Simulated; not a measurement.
```xyz
11

Al    0.6161    2.2186   -0.2568
O    -0.2000    0.8608    0.3385
C    -0.5964   -0.3518   -0.2308
C    -0.0035   -1.4891    0.5737
Cl   -0.5359   -3.0528   -0.0871
H     1.0873    2.2064   -1.7683
H     0.8427    3.3912    0.7705
H    -1.6889   -0.4314   -0.2102
H    -0.2786   -0.4434   -1.2779
H    -0.3284   -1.4374    1.6119
H     1.0856   -1.4710    0.5365
```

Charge 0, multiplicity 1.

Task: List the B3LYP/def2-TZVPP orbital energies in eV. (Estimate.)

Result: the program gave: Occupied: -2762.34, -1524.58, -520.48, -278.53, -278.38, -257.06, -196.14, -195.91, -195.91, -112.57, -73.32, -73.14, -73.09, -27.55, -23.47, -19.77, -16.97, -13.99, -13.46, -12.21, -11.50, -11.15, -10.45, -8.98, -8.63, -8.21, -8.16, -8.05. Lowest empty: -1.44, -0.13, 0.75, 1.10, 1.37, 1.86, 2.12, 2.89.

B3LYP here is the variant with VWN-RPA as its local correlation; programs differ in this.
